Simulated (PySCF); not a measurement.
The PySCF input:
```python
from pyscf import gto, scf, dft

mol = gto.M(
    atom='''
Br   -0.00000000   -0.00000000   -1.74081997
B     0.00000000    0.00000000    0.00000000
Br    0.00000000    0.00000000    1.74081997
''',
    basis='def2-svp',
    charge=1,
    verbose=4,
)

mf = dft.RKS(mol)
mf.xc = 'b3lyp'
mf.kernel()
```

Task: What does this run give for the total energy, Mulliken (on the basis functions themselves) charges in atom order, number of basis functions?

Result: 
- total energy: -5172.302376 Ha
- Mulliken (on the basis functions themselves) charges in atom order: Br1 0.48, B2 0.03, Br3 0.48
- number of basis functions: 78
